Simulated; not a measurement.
Fractional charge and spin in the 6p shell of lawrencium: the spin-up occupation runs from 2 to 3 and the spin-down occupation from 2 to 3; the fullest corner is Lr2+, [Hg] 5f14 7s(up 0.5, down 0.5) 6p(up 3, down 3). Method: scalar-relativistic Kohn-Sham, PBE, spin-polarised, spherical densities, finite nucleus; Fermi nuclear charge, rms radius of each element as measured or else 0.836 A^(1/3) + 0.57 fm; computed with a radial shooting solver on a logarithmic mesh with Libxc functionals. Energy (eV) minus the two flat planes that join the four corners (they meet along the diagonal where the two added fractions sum to one electron); zero is where a piecewise linear energy would lie.

\begin{tabular}{lrrrrr}
down \ up & 2 & 2.25 & 2.5 & 2.75 & 3 \\ \hline
2 & 0.000 & -1.279 & -1.700 & -1.271 & 0.000 \\
2.25 & -1.279 & -1.649 & -1.171 & 0.148 & -1.217 \\
2.5 & -1.700 & -1.171 & 0.197 & -1.120 & -1.616 \\
2.75 & -1.271 & 0.148 & -1.120 & -1.568 & -1.207 \\
3 & 0.000 & -1.217 & -1.616 & -1.207 & 0.000 \\
\end{tabular}

Corners above the fullest one (they belong to Lr3+ and the next ion): (up 3, down 2) 52.539 eV, (up 2, down 3) 52.539 eV, (up 2, down 2) 119.14 eV. With half an added electron in each spin the energy lies 0.197 eV from the planes, and with half an added electron in spin up alone -1.700 eV. The planes are only a guide here: the flat-plane condition holds for ground states with one frontier orbital, while this shell lies below other occupied shells, so the corners above the fullest one are inner-hole states and not the ground states of those ions.

Cost: 15 timed runs behind this needed 0.34 to 3 s of wall time each (median 0.35 s), on one thread (processor not recorded).
